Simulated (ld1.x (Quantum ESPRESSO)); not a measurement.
# Te: ultrasoft pseudisation with LDA (PZ), scalar-relativistic reference atom.

Te, ultrasoft, made with ld1.x (Quantum ESPRESSO) 7.5 (LDA (PZ), scalar-relativistic). Core [Kr] 4d10, reference 5s2 5p4. Waves: 5s (bound): rcut 1.70, rcutus 1.95 bohr; 5s channel at 1.9 Ry: rcut 1.70, rcutus 1.95 bohr; 5p (bound): rcut 1.50, rcutus 2.10 bohr; 5p channel at 2.65 Ry: rcut 1.50, rcutus 2.10 bohr; 5d channel at 0.45 Ry: rcut 1.30, rcutus 1.75 bohr. Local part: all-electron potential smoothed inside 1.75 bohr (lloc = -1). Core correction: none. Augmentation charge: built from norm-conserving waves at rcut, not smoothed further.

Question: Does the generator finish with these settings?

Answer: Yes, a potential is produced and its reference levels are reproduced.

Question: Is the overlap operator S = 1 + Σ q|β⟩⟨β| positive definite (Bessel basis up to 400 Ry)?

Answer: No: its lowest eigenvalue is -0.110, in the d channel, so the generalised eigenproblem breaks down once the basis is large enough.

Its largest configuration-test error is +11 meV (5s2 5p2). Test run stopped at test 3 of 9 (negative rho).

The ghost test of this file was not conclusive. Its overlap operator is not positive definite in a basis up to 400 Ry (lowest eigenvalue d -0.11), so the file is unfit for use: the generalised eigenproblem breaks down once the basis is large enough, and its test numbers describe a broken file.

Timing: the calculation behind this needed 1.5 s on one thread (processor not recorded).
